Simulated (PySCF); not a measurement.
Method: PySCF 2.14.0 with PBE-D3(BJ)/def2-TZVP // r2SCAN-D4/def2-TZVP. Gas-phase values, no solvent. One relaxed conformer stands for a flexible species; it need not be the lowest. Excitations are Tamm–Dancoff values on a coarser integration grid. The basis has no diffuse functions, so Rydberg states are missing or too high.

Reference species (SMILES): `[SiH3][SiH2][Si]1=[SiH][SiH2]1` (Si–Si–Si–Si torsion 94°) (neutral, multiplicity 1).

| Property | Result |
|---|---|
| brightest of the four lowest singlets (TDA) | 3.33 eV |
| T1 excitation (TDA) | 1.93 eV |
| LUMO | -2.75 eV |

Changed species: `[Si]1(=[Si]([SiH3])[SiH2]1)[SiH3]`.

Task: Give the shifts of the brightest of the four lowest singlets (TDA), T1 excitation (TDA) and LUMO.

Result: the brightest of the four lowest singlets (TDA) drops by 0.03 eV, to 3.30 eV; the T1 excitation (TDA) decreases by 0.09 eV, to 1.84 eV; the LUMO decreases by 0.10 eV, to -2.85 eV.
